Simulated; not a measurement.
The same hydrolysis along the group Mg, Zn, Cd.

Computed with an electronic-structure code on PBE0-D4/def2-TZVP structures; ΔE is electronic, products minus reactants. CCSD(T)/CBS adds triple-zeta CCSD(T) − MP2 to the extrapolated MP2 energy (def2 sets, frozen cores). This one scheme is used for every species. Functionals use def2-TZVPP. def2 core potentials past Kr. For Cd, Mg outer-core shells are correlated without core-valence functions, which leaves a few kJ/mol of doubt a bond. Scalar relativity is left out up to krypton. One conformer a species, not always the lowest.

```csv
reaction,B2PLYP (kcal/mol),CCSD(T)/CBS(def2) (kcal/mol)
`[SiH3][O][Mg][SH]` + H₂O → `[OH][Mg][O][SiH3]` + H₂S,2.6,3.8
`[SiH3][O][Zn][SH]` + H₂O → `[OH][Zn][O][SiH3]` + H₂S,13.5,15.3
`[SiH3][O][Cd][SH]` + H₂O → `[OH][Cd][O][SiH3]` + H₂S,20.4,22.3
```

Largest T1 diagnostic: 0.016, for `[OH][Zn][O][SiH3]`.

Wall-clock times of runs on species here: CCSD(T)/def2-TZVPP single point (6 runs), 0.3 s to 3.5 min each. They ran on 2 to 4 threads of Arm Neoverse V1 or Arm Neoverse V2 (where recorded). Some shared hosts; development build.
